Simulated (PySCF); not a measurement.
The vertical singlet excitations below were computed for one of the candidates. Level of theory: TDDFT wB97X-D/def2-SVPD, vertical, gas phase, core orbitals frozen in the response (PySCF 2.14.0, density-fitted response routines). Geometries: GFN2-xTB, one conformer each.

```
state  E (eV)       f
   S1    3.91  0.0002
   S2    4.24  0.0014
   S3    4.39  0.0030
   S4    5.16   0.077
   S5    5.84   0.020
   S6    6.04   0.046
   S7    6.09   0.012
   S8    6.31   0.033
```

**Question.** Which candidate is it? All have the formula C4H7NS2Si.
A. `N#CC[Si@@H]1CSCS1`
B. `C1=C(C)S[Si@H](S1)N=C`
C. `CSS/C=C/[SiH2]C#N`

**Answer.** B. Its S1, at 3.91 eV, is the lowest among the candidates; the nearest of the others has S1 at 4.82 eV. S1 is HOMO-1→LUMO (96%). Löwdin shares by element: HOMO sulfur 48%, carbon 39% or more; LUMO carbon 40% or more, nitrogen 29%, silicon 9%, hydrogen 6% or more (atoms not listed hold the other 16%). At the same level the other candidates give, for their lowest levels:
- `N#CC[Si@@H]1CSCS1`: 5.09 eV (f 0.001); 5.51 eV (f 0.001); 6.05 eV (f 0.005); 6.22 eV (f 0.014); 6.45 eV (f 0.021); T1 4.69 eV; HOMO -8.72, LUMO 1.03 eV
- `CSS/C=C/[SiH2]C#N`: 4.82 eV (f 0.002); 4.94 eV (f 0.004); 5.37 eV (f 0.390); 5.80 eV (f 0.002); 6.36 eV (f 0.004); T1 3.77 eV; HOMO -8.86, LUMO 0.43 eV

Shape of the structure used: `[CH2:1]=[N:2][Si@H:3]1[S:4][CH:5]=[C:6]([CH3:7])[S:8]1`: C1–N2–Si3–S4 126°.
Triplets come from the Tamm–Dancoff approximation.

Time and hardware: 3 timed runs behind this (TDDFT wB97X-D/def2-SVPD; inputs of 15 atoms) took 88 s to 2.9 min of wall time each, on one thread of Arm Neoverse V2 or Intel Xeon at 2.5 GHz. The hosts were shared, so the times are rough.
